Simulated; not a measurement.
Problem. All-electron atom: Am42+ in [Kr] 4d10 4f7. Calculated with a radial shooting solver on a logarithmic mesh with Libxc functionals: non-relativistic Kohn-Sham, LDA (Slater exchange, Perdew-Wang correlation), spin-unpolarised, spherical densities, point nucleus; relativity is left out, which matters for an element this heavy. Some entries of the table are withheld. Estimate them.

orbital  occ.  eigenvalue (eV)  <r^2> (bohr^2)  <1/r> (bohr^-1)
1s          2        -109001.3       0.0003385            94.40
2s          2              (1)        0.005183            22.42
2p          6        -19826.33        0.003800            22.47
3s          2        -6406.336         0.03074            8.905
3p          6        -6121.921         0.02796            8.872
3d         10        -5591.033         0.02105            8.817
4s          2        -2709.639          0.1259            4.261
4p          6        -2576.563          0.1242            4.203
4d         10        -2331.245          0.1180            4.091
4f          7        -2003.766             (2)            3.916

Solution. 
(1) 2s eigenvalue (eV): -20409.30
(2) 4f <r^2> (bohr^2): 0.09946

Cost: the calculation behind this took 0.08 s of wall time on one thread (processor not recorded).
